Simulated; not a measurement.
Al(H)(OH)2(AsH3) (AlAsH6O2), SMILES [AsH3].[AlH]([OH])[OH] (of its parts, which are bonded in the computed structure), neutral, multiplicity 1.

Geometry optimised at B3LYP-D3(BJ)/def2-SVP. The structure was generated by enumeration; whether it is a known compound was not checked. The values are those of a single conformer.

Two levels are set side by side: PBE/def2-SVPD and CAM-B3LYP/def2-SVPD. Energy differences of separate SCF runs at the same geometry; the states with an electron removed or added have multiplicity 2 and 2. Differences are taken from unrounded values.

| quantity | CAM-B3LYP |
|---|---|
| vertical ionisation energy (eV) | 10.05 |
| vertical singlet–triplet gap (eV) | 6.17 |

Task: What does PBE give, and how far is it from CAM-B3LYP? (An estimate is asked for; the answer gives what the named calculation found.)

Result: 
```json
[
 {"quantity": "vertical ionisation energy (eV)", "PBE": "9.28", "PBE minus CAM-B3LYP": "-0.76"},
 {"quantity": "vertical singlet–triplet gap (eV)", "PBE": "5.45", "PBE minus CAM-B3LYP": "-0.72"}
]
```
